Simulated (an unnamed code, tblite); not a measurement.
Removing and adding an electron: Mg(OMe)2 (C2H6MgO2). Charge 0, multiplicity 1. Geometry: r2SCAN-D4/def2-SVP. The unnamed code, gas phase; energy differences of separate SCF runs; the oxidised species was run as a doublet alone; the reduced species was run as a doublet alone.

| atom | x (Å) | y (Å) | z (Å) |
| --- | --- | --- | --- |
| Mg1 | -0.010 | 0.006 | 0.007 |
| O2 | 1.020 | 0.057 | 1.448 |
| C3 | 1.831 | 0.093 | 2.562 |
| H4 | 1.296 | 0.473 | 3.456 |
| H5 | 2.714 | 0.750 | 2.415 |
| H6 | 2.222 | -0.912 | 2.826 |
| O7 | -1.038 | -0.047 | -1.435 |
| C8 | -1.829 | -0.094 | -2.563 |
| H9 | -2.754 | 0.508 | -2.450 |
| H10 | -2.149 | -1.129 | -2.806 |
| H11 | -1.302 | 0.295 | -3.459 |

The xTB rows come from tblite. HOMO above LUMO, or a gap near zero within one spin, warns that the state may not be the lowest or that an electron is smeared out.

```
               level  −HOMO (eV)  vertical IE (eV)  −LUMO (eV)  vertical EA (eV)  HOMO–LUMO gap (eV)  IE − EA (eV)                                     remarks
            GFN1-xTB       11.63             14.52        9.40              5.56                2.22          8.97                                           –
            GFN2-xTB       10.55             13.22       10.10              6.71                0.45          6.51                                           –
    PBE-D4/def2-TZVP        5.58              8.40        1.88                 –                3.70             –  gap within one spin near zero (+1 doublet)
   PBE-D4/def2-TZVPD        5.60                 –        1.88              0.11                3.72             –                HOMO above zero (-1 doublet)
 r2SCAN-D4/def2-TZVP        5.86              8.53        1.35                 –                4.51             –  gap within one spin near zero (+1 doublet)
r2SCAN-D4/def2-TZVPD        5.87                 –        1.35              0.00                4.52             –                HOMO above zero (-1 doublet)
   PBE0-D4/def2-TZVP        7.07              8.93        1.10                 –                5.97             –                                           –
  PBE0-D4/def2-TZVPD        7.08                 –        1.12             -0.03                5.96             –                HOMO above zero (-1 doublet)
```

   A HOMO above zero means that the electron is unbound at that level or that self-interaction error raises the level; the energy of removing that electron tells which. Raw xTB energy differences between charge states are shifted by several eV; the methods need an empirical correction for them. A negative affinity means that the extra electron isn't bound; its size then hangs on the basis.

Wall time of the runs with 11 atoms in the input: PBE-D4/def2-TZVPD single point in the unnamed code (2 runs), 2.3 to 5.5 s each on 4 threads; PBE-D4/def2-TZVP single point in the unnamed code (2 runs), 1.5 to 8.5 s each on 4 threads; PBE0-D4/def2-TZVPD single point in the unnamed code (2 runs), 3 to 8.5 s each on 4 threads; PBE0-D4/def2-TZVP single point in the unnamed code (2 runs), 2.9 to 9 s each on 4 threads; r2SCAN-D4/def2-TZVPD single point in the unnamed code (2 runs), 4.5 to 10 s each on 4 threads; r2SCAN-D4/def2-TZVP single point in the unnamed code (2 runs), 2.9 to 27 s each on 4 threads. They ran on Arm Neoverse V1. The hosts were shared, so the times are rough. The unnamed code was a development build.
